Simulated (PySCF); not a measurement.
Geometry (Å), atoms numbered from 1 in this order:
```xyz
28

In    0.861   -1.341   -1.052
C     0.573   -3.480   -0.863
C     1.985   -0.122   -2.448
Te   -1.799   -0.128   -0.995
C    -1.419    1.347   -2.537
In   -0.582    1.380    1.192
C    -1.856    1.132    2.926
C     0.279    3.124    0.236
Te    1.636   -0.459    1.611
C     0.425   -1.942    2.628
H     1.532   -3.974   -0.651
H     0.158   -3.891   -1.795
H    -0.126   -3.697   -0.043
H     1.546   -0.185   -3.455
H     1.985    0.929   -2.127
H     3.026   -0.474   -2.496
H    -0.426    1.787   -2.397
H    -2.192    2.122   -2.465
H    -1.479    0.847   -3.511
H    -2.799    1.681    2.784
H    -1.354    1.516    3.826
H    -2.091    0.069    3.078
H    -0.510    3.742   -0.218
H     0.817    3.731    0.979
H     0.988    2.822   -0.549
H     0.273   -1.612    3.662
H     0.963   -2.898    2.609
H    -0.543   -2.047    2.122
```

How the numbers were obtained: coordinates at the PBE0-D3(BJ)/def2-SVP level, σ from GIAO-B3LYP/pcSseg-1 (def2-TZVP on In, def2-TZVP on Te), in PySCF 2.14 (one computed conformer, no solvent, scalar relativity only through the core potential, one averaged value for each set of equivalent atoms).

Chemical shifts δ = σref − σ; TMS for ¹³C (179.24 ppm) and ¹H (31.38 ppm), all at this level.

| atoms | nucleus | count | δ (ppm) |
| --- | --- | --- | --- |
| H17/H18/H19/H26/H27/H28 | ¹H | 6 | 1.42 |
| C2/C3/C7/C8 | ¹³C | 4 | ? |
| C5/C10 | ¹³C | 2 | -2.6 |
| H11/H12/H13/H14/H15/H16/H20/H21/H22/H23/H24/H25 | ¹H | 12 | ? |

Estimate the values marked ?.

## Answers


- C2/C3/C7/C8: -5.6 ppm, carbon bonded to In, 3 H
- H11/H12/H13/H14/H15/H16/H20/H21/H22/H23/H24/H25: 0.20 ppm, hydrogen on a carbon bonded to In

In, Te is described by an effective core potential, so it has no shielding of its own here; spin–orbit effects on the atoms bonded to it, which can be large, are absent, and the values of these neighbours are rough. Shifts are as computed, not scaled to solution data. Of 1328 compounds with measured shifts, 309 miss one by over three times the rms of a fit or turn the order of signals round; such compounds aren't used in these exercises. Signals without a measured value on file couldn't be tested in this way.

Run time: a run of the PySCF calculation behind this (28 atoms in its input) took 4.4 min on 2 threads of Intel Xeon Platinum 8259CL, with a peak memory of 3.3 GiB. The host was shared, so the time is rough.
